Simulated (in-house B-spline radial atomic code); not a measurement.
**Ionising the hassium ion Hs³⁺ with different functionals**

Computed with a B-spline radial code for spherical atoms: scalar-relativistic (spin-free X2C) Hamiltonian, Fermi nucleus of rms radius 5.96664 fm, spin-polarised at highest spin, spherical fractional occupations for the functionals, the average over the highest-spin determinants for Hartree-Fock. The ionisation energy is the difference of two self-consistent energies, [Rn] 5f14 6d4 7s1 → [Rn] 5f14 6d4, without Breit or QED terms; ε is the level of the shell that loses the electron (its least bound occupied spin orbital). There is no spin-orbit coupling in this Hamiltonian.

Hybrids are left out here: with spherical fractional occupations of an open shell their exact exchange keeps a self-interaction that integer-occupation calculations don't have.

| method | rung | ΔSCF (eV) | -ε(7s) (eV) |
| --- | --- | --- | --- |
| Hartree-Fock | Hartree-Fock | 37.50 | 37.84 |
| LDA VWN5 | LDA | 39.21 | 34.71 |
| LDA PW92 | LDA | ? | ? |
| LDA exchange-only | LDA | 38.38 | 33.91 |
| PBE | GGA | 38.92 | 34.48 |
| PBEsol | GGA | 38.99 | 34.55 |
| BLYP | GGA | ? | ? |
| RPBE | GGA | 38.82 | 34.40 |
| PW91 | GGA | 39.02 | 34.56 |
| BP86 | GGA | 39.02 | 34.59 |
| AM05 | GGA | 38.98 | 34.55 |
| OLYP | GGA | 38.70 | 34.30 |
| TPSS | meta-GGA | 38.73 | 34.38 |
| SCAN | meta-GGA | 39.18 | 34.66 |
| r2SCAN | meta-GGA | 39.05 | 34.92 |
| M06-L | meta-GGA | 38.12 | 33.94 |
| revTPSS | meta-GGA | 38.75 | 34.43 |

(1) What does LDA PW92 give?

(2) What does BLYP give?

(3) How do they compare with the NIST value?

Answers

(1) ΔSCF 39.20 eV, and -ε(7s) = 34.71 eV.

(2) ΔSCF 38.71 eV, and -ε(7s) = 34.20 eV.

(3) NIST lists 37.7 eV ± 0.5 (semi-empirical, ground level to ground level). Errors run from -0.20 to +1.51 eV; Hartree-Fock is closest (-0.20 eV), though others lie within the uncertainty of it, and part of that can be cancellation, since the calculations leave out spin-orbit coupling, Breit-QED terms, multiplet and fine-structure energies. Hartree-Fock also lacks correlation.

Timing: 17 timed runs behind this took 0.66 to 8.5 s of wall time each (median 0.74 s), on one thread (processor not recorded).
